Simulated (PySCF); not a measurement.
# NMR parameters of SnHBr3

SnHBr3, Br3HSn, point group C3v.

Bonds: Sn1-Br3 2.468 Å, Sn1-Br4 2.467 Å, Sn1-Br5 2.467 Å. Sn1 carries H2.

GIAO calculations in PySCF 2.14.0 with density-fitted response routines on the PBE0-D3(BJ)/def2-SVP structure: isolated species, scalar relativity only through the core potential, equivalent atoms averaged; basis pcSseg-1 (def2-TZVP on Sn).

Problem. Give the isotropic shieldings (ppm) with PBE0, wB97X-D.

Solution. 
| atoms | environment | PBE0 | wB97X-D |
| --- | --- | --- | --- |
| Br3/Br4/Br5 | bromine bonded to Sn | 2346 | 2402 |
| H2 | hydrogen on a Sn bonded to 3 Br | 24.04 | 24.38 |
| HOMO–LUMO gap (eV) | – | 5.97 | 9.49 |

Problem. And the chemical shifts, against references computed in the same way?

Solution. 
```
      atoms  nucleus, reference  PBE0  wB97X-D
Br3/Br4/Br5           ⁷⁹Br, HBr   238      174
         H2             ¹H, TMS  7.23     7.00
```

Problem. Which part of the shielding of Br3/Br4/Br5 depends on the functional?

Solution. Diamagnetic: PBE0 3122, wB97X-D 3123 ppm; paramagnetic: PBE0 -776, wB97X-D -721 ppm. The diamagnetic part, set mainly by inner electrons, hardly moves; the paramagnetic part goes with low-lying magnetically allowed excitations and carries the spread.

Sn is described by an effective core potential, so it has no shielding of its own here; spin–orbit effects on the atoms bonded to it, which can be large, are absent, and the values of these neighbours are rough. Relativistic effects, spin–orbit coupling among them, are left out; they matter for Br and for the light atoms bonded to it.

Wall-clock times with 5 atoms in the input: PBE0/pcSseg-1 Sn:def2-TZVP NMR shielding, 60 s; wB97X-D/pcSseg-1 Sn:def2-TZVP NMR shielding, 73 s. They ran on one thread of Intel Xeon at 2.5 GHz. This isn't a like-for-like benchmark. The hosts were shared with other jobs.
